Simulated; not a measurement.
Coulomb parameter of the 5f shell of the californium ion Cf2+ in the model configuration [Rn] 5f8 6d2, as a second difference U = [E(n + 0.5) + E(n - 0.5) - 2 E(n)] / (0.5)^2 with all orbitals relaxed. "Bare": the charge of the atom changes with n. "Screened": the 6d shell takes up the change at fixed total charge, which measures U(5f,5f) + U(6d,6d) - 2 U(5f,6d). Method: scalar-relativistic Kohn-Sham, r2SCAN, spin-unpolarised, spherical densities, finite nucleus; meta-GGA in the generalised Kohn-Sham scheme; Fermi nuclear charge, rms radius 5.84 fm (estimated from 0.836 A^(1/3) + 0.57 fm); computed with a radial shooting solver on a logarithmic mesh with Libxc functionals.

case              configuration  E - E(n) (eV)
start              [Rn] 5f8 6d2          0.000
bare +0.5        [Rn] 5f8.5 6d2        -11.718
bare -0.5        [Rn] 5f7.5 6d2         15.296
screened +0.5  [Rn] 5f8.5 6d1.5         -5.248
screened -0.5  [Rn] 5f7.5 6d2.5          6.007

U(bare) = 14.311 eV, U(screened by 6d) = 3.035 eV, against the Slater integral F0(5f,5f) = 22.556 eV with frozen orbitals.

Timing: 5 timed runs behind this took 0.2 to 0.22 s of wall time each (median 0.22 s), on one thread (processor not recorded).
